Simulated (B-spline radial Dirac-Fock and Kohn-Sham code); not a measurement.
Method: ΔSCF Dirac-Fock with Breit, self-energy and vacuum polarisation, finite nucleus, configuration average. Computed with a radial finite-basis atomic code. Correlation energy is missing from these numbers.

**Question.** An atom or ion in its tabulated ground configuration has these computed binding energies (the last is its least bound level). Which is it?

```tsv
level	binding energy (eV)
1s	119798.2
3p1/2	6453.8
3p3/2	5518.4
3d3/2	4935.3
4s	2534.1
4p1/2	2364.7
4f	1432.2
```

**Answer.** Np³⁴⁺: Z = 93 with 59 electrons, [Kr] 4d10 4f13. The hydrogen-like estimate √(E/Ry) = 93.8 for the K level lies 0.8 above Z (screening lowers it, relativity raises it); the outermost level, at 1432.2 eV, points to the charge.

**Question.** An atom or ion in its tabulated ground configuration has these computed binding energies (the last is its least bound level). Which is it?

```csv
level,binding energy (eV)
K,11913.4
L1,1582.2
L2,1406.2
L3,1370.3
M4,86.28
M5,85.59
N1,47.84
```

**Answer.** As³⁺: Z = 33 with 30 electrons, [Ar] 3d10 4s2. The hydrogen-like estimate √(E/Ry) = 29.6 for the K level lies 3.4 below Z; the outermost level, at 47.84 eV, points to the charge.

**Question.** Identify the element and charge state from the binding energies below (tabulated ground configuration; the least bound level is included).

| level | binding energy (eV) |
| --- | --- |
| 1s | 130906.2 |
| 2s | 32817.3 |
| 2p | 29625.6 |

**Answer.** Np⁸⁸⁺: Z = 93 with 5 electrons, [He] 2s2 2p1. The hydrogen-like estimate √(E/Ry) = 98.1 for the K level lies 5.1 above Z (screening lowers it, relativity raises it); the outermost level, at 29625.6 eV, points to the charge.
